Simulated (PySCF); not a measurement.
Species: 3-bromothiophene, C4H3BrS.
InChI=1S/C4H3BrS/c5-4-1-2-6-3-4/h1-3H

Level of theory: PySCF 2.14.0, PBE0-D3(BJ)/def2-SVP geometry optimisation, gas phase.

Masses are those of the commonest isotopes; rigid-rotor values at the optimised geometry. 

Give the principal moments of inertia and the rotational constants in GHz.

Ia = 71.16, Ib = 541.73, Ic = 612.89 u·Å²; 505379 MHz·u·Å²/I gives 7102, 932.9 and 824.6 MHz, that is A = 7.1021, B = 0.9329, C = 0.8246 GHz.

What kind of rotor is it?

A near-prolate asymmetric top: κ = (2 × 932.9 − 7102 − 824.6)/(7102 − 824.6) = -0.97.

Is it planar, by Δ = Ic − Ia − Ib?

Planar: Δ = Ic − Ia − Ib = 0.00 u·Å². For a rigid frame Δ = −2 Σ m c², so it vanishes when all atoms lie in the ab plane; here none is more than 0.01 Å from it.

Where do the levels up to J = 3 lie, in K?

Above 0(0,0), as E/k:
J = 1: 1(0,1) 0.084, 1(1,1) 0.380, 1(1,0) 0.386
J = 2: 2(0,2) 0.253, 2(1,2) 0.544, 2(1,1) 0.560, 2(2,1) 1.448, 2(2,0) 1.448
J = 3: 3(0,3) 0.506, 3(1,3) 0.789, 3(1,2) 0.820, 3(2,2) 1.701, 3(2,1) 1.701, 3(3,1) 3.194, 3(3,0) 3.194
Those of J = 1 are B + C, A + C and A + B.

Which lines would a microwave search look for?

The dipole components are |μa| = 1.14 D, |μb| = 0.37 D, |μc| = 0.00 D; the mirror of this Cs structure is the ab plane, so μc vanishes by symmetry and there are no c-type lines. Intensities carry the squares of the components, which stand as 1.00 : 0.10 (a : b). Some lines, for components of 0.1 D or more:

```
type  branch         J(Ka,Kc)    MHz  lower level (cm⁻¹)
   a       Q  4(1,3) ← 4(1,4)   1083               0.776
   b       R  4(0,4) ← 3(1,3)   1111               0.548
   a       R  1(0,1) ← 0(0,0)   1757               0.000
   a       R  2(0,2) ← 1(0,1)   3514               0.059
   b       Q  1(1,0) ← 1(0,1)   6278               0.059
   a       R  4(1,3) ← 3(1,2)   7244               0.570
   b       R  3(1,3) ← 2(0,2)  11171               0.176
   b       R  4(1,4) ← 3(0,3)  12715               0.352
   b       Q  2(2,0) ← 2(1,1)  18509               0.389
   b       Q  4(2,3) ← 4(1,4)  19214               0.776
   b       R  2(2,1) ← 1(1,0)  22131               0.268
   b       R  3(2,2) ← 2(1,1)  23780               0.389
   b       R  4(2,3) ← 3(1,2)  25375               0.570
   b       Q  4(3,2) ← 4(2,3)  31122               1.417
   b       R  3(3,1) ← 2(2,0)  36389               1.006
   b       R  4(3,1) ← 3(2,2)  38150               1.182
   b       R  4(4,1) ← 3(3,0)  50594               2.220
```

Estimate the classical rotational partition function at 50 K, 200 K and 500 K.

Point group Cs, symmetry number σ = 1; q = (√π/σ)·√((kT/h)³/(ABC)), k/h = 20836.6 MHz/K: 25500 at 50 K, 204000 at 200 K, 806000 at 500 K.

PBE0-D3(BJ)/def2-SVP frequencies: not computed here. Zero-point vibration and centrifugal distortion are left out. Quadrupole hyperfine structure (79Br) is left out.

Hardware: Arm Neoverse V1, one thread, on a shared host. Cost: 45 s, 0.50 GiB resident at most. This is the geometry optimisation.
